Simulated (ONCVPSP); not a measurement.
## Plane-wave convergence, ONCV potential for fermium (Fm)

* Element: fermium (Fm)
* Generator: ONCVPSP 4.0.1
* Type: optimised norm-conserving Vanderbilt (ONCV)
* Functional: PBEsol
* Relativity: scalar-relativistic
* Frozen core: [Xe] 4f14 5d10
* Valence charge: 22
* Reference configuration: 5f12 6s2 6p6 7s0.5 (charge +1.5)
* Partial waves: 6s+7s: rc 1.80 bohr, ncon 4, nbas 8, qcut 7.1 1/bohr, 2 projectors; 6p: rc 1.60 bohr, ncon 4, nbas 7, qcut 5.5 1/bohr, 2 projectors, debl 3.2 Ha; d scattering state at 0.14 Ha: rc 1.65 bohr, ncon 5, nbas 8, qcut 6.2 1/bohr, 2 projectors, debl 1.1 Ha; 5f: rc 1.45 bohr, ncon 5, nbas 9, qcut 13.8 1/bohr, 1 projector
* Local potential: polynomial inside 1.25 bohr (lpopt 5, dvloc0 0 Ha)
* Core correction: Teter function, fcfact 4.75, rcfact 1.4

In the d channel the program set the typed energies aside and used 0.050, 1.150 Ha.

Problem. For each optimised wave give the share of its norm inside rc, the residual kinetic energy above qcut (Ha) and the cutoffs (Ha) for errors of 10, 1, 0.1 and 0.01 mHa per electron.

Solution.

| wave | norm inside rc | residual KE | 10 mHa | 1 mHa | 0.1 mHa | 0.01 mHa |
| --- | --- | --- | --- | --- | --- | --- |
| 6s | 0.907 | 2.2e-06 | 14.6 | 18.4 | 21.2 | 23.5 |
| 7s | 0.057 | 1.6e-06 | 12.1 | 16.8 | 20.4 | 23.1 |
| 6p | 0.552 | 3.5e-03 | 12.6 | 29.2 | 54.4 | 64.5 |
| p projector 2 | 0.060 | 3.2e-03 | 12.3 | 18.1 | 45.9 | 59.1 |
| d projector 1 | 0.065 | 7.0e-04 | 4.4 | 7.6 | 71.0 | 84.0 |
| d projector 2 | 0.143 | 6.3e-03 | 15.5 | 56.6 | 102.6 | 114.6 |
| 5f | 0.796 | 6.1e-08 | 57.3 | 68.1 | 76.7 | 83.8 |

The occupied waves need 68 Ha and 77 Ha for 1 and 0.1 mHa. Note: ghosts flagged at negative energy: s at -102.9 eV, d at -106.3 eV; GHOST(+) flagged for p at 126.2 eV. A true bound ghost makes a file unfit for plane-wave use.

Cost: the ONCVPSP run behind this took 6.3 s (wall time) on one thread (processor not recorded).
